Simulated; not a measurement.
The numbers below are computed, except where a source is named.
Code: a radial shooting solver on a logarithmic mesh with Libxc functionals. Model: Dirac Kohn-Sham, PBE, spin-unpolarised, spherical densities, finite nucleus; open shells fill j = l - 1/2 first; Fermi nuclear charge, rms radius of each element as measured or else 0.836 A^(1/3) + 0.57 fm. Each species is in its NIST ground configuration. Rank Cr4+, Sg4+, Mo4+, W4+ by radius at which the density is 0.001 e/bohr^3 (bohr), largest first.

Answer. Sg4+ 3.34, W4+ 3.14, Mo4+ 3.03, Cr4+ 2.54.

Timing: 8 timed runs behind this took 0.07 to 0.22 s of wall time each (median 0.13 s), on one thread (processor not recorded).
